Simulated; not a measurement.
The first iterations of a band of CH4F2Si (8 atoms, charge 0, multiplicity 1).

Method: RKS PBE-D4/def2-SVP.

| Item | Value |
| --- | --- |
| movable images | 5 |
| climbing image | yes |
| spring | 5.0 eV/Å² |
| optimiser | quadratic models (default) |
| start path | through a guess of the saddle point |
| force threshold | 0.05 eV/Å |
| iteration limit | 60 |
| end points | relaxed |

Image 0:

```xyz
8
Properties=species:S:1:pos:R:3
Si 0.194 -0.032 0.382
H -0.308 -0.290 1.765
C 2.042 0.025 0.200
H 2.494 -0.940 0.502
H 2.321 0.227 -0.853
H 2.475 0.825 0.834
F -0.448 1.381 -0.122
F -0.412 -1.196 -0.589
```

Image 6:

```xyz
8
Properties=species:S:1:pos:R:3
Si -1.095 -0.119 0.005
H 1.602 0.099 1.767
C 2.128 0.083 0.792
H 1.911 -0.865 0.264
H 1.800 0.937 0.172
H 3.217 0.160 0.972
F -0.667 1.115 -1.000
F -0.538 -1.411 -0.854
```

| iteration | highest image above the first end (eV) | largest band force component (eV/Å) |
| --- | --- | --- |
| 1 | 5.691 | 8.965 |
| 2 | 3.868 | 6.444 |
| 3 | 3.526 | 2.503 |

Question: Does the band converge within its limit, and where does its top end?

Answer: The run converged. It ended after 11 iterations with the highest image 3.466 eV above the first end. Neighbouring images differ by up to 2.4 eV, so the band resolves the path poorly. A vibrational analysis at the climbing image gives one clearly imaginary mode, 1272i cm⁻¹: a first-order saddle point. The orbitals stay closed-shell, which can raise the energy where a bond breaks towards radicals; this wasn't checked here.

The run took 100 s on 1 thread of Arm Neoverse V2, with other jobs on the host, peak memory 0.14 GiB.
